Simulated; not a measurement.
Numerical settings for neutral dubnium, [Rn] 5f14 6d3 7s2. Calculated with a radial shooting solver on a logarithmic mesh with Libxc functionals: scalar-relativistic Kohn-Sham, r2SCAN, spin-polarised, spherical densities, finite nucleus; open shells are filled with parallel spins first (spin-orbit coupling, left out, can overturn this in heavy ions); meta-GGA in the generalised Kohn-Sham scheme; Fermi nuclear charge, rms radius 5.96 fm (estimated from 0.836 A^(1/3) + 0.57 fm). The defaults (mesh step 0.008 in ln r, mesh end at 40 bohr or more with all orbitals vanishing there, Anderson mixing 0.5 over 9 steps, residual threshold near 1e-9 with the energy settled to 1e-9 hartree or 1e-11 of itself, here a cap of 72 iterations) give E = -39453.163 hartree and 6d at -3.619 eV in 12 iterations. Run on one thread of a shared host, so times are rough (Intel(R) Xeon(R) Platinum 8488C): 0.34 s of CPU time, 0.34 s wall, 12 iterations on 2440 mesh points. One setting is changed at a time: mesh step in ln r 0.012; mesh step in ln r 0.12; mesh step in ln r 0.08; mesh end (bohr) 20; mesh end (bohr) 3; residual threshold 1e-13; residual threshold 0.01; mixing 0.01; linear mixing, mixing 0.05; linear mixing, mixing 1; mixing history 20; iteration cap 5. Which runs fail to converge, and which converge to a wrong energy?

Answer. Not converged within the cap: mesh step in ln r 0.12; mesh step in ln r 0.08; linear mixing, mixing 0.05; linear mixing, mixing 1; iteration cap 5. Settled on a wrong energy, with an occupied level pushed above zero by the early mesh end: mesh end (bohr) 3 (+3.1 hartree). Apart from these: no run marked as converged misses the energy by more than 1 mhartree.
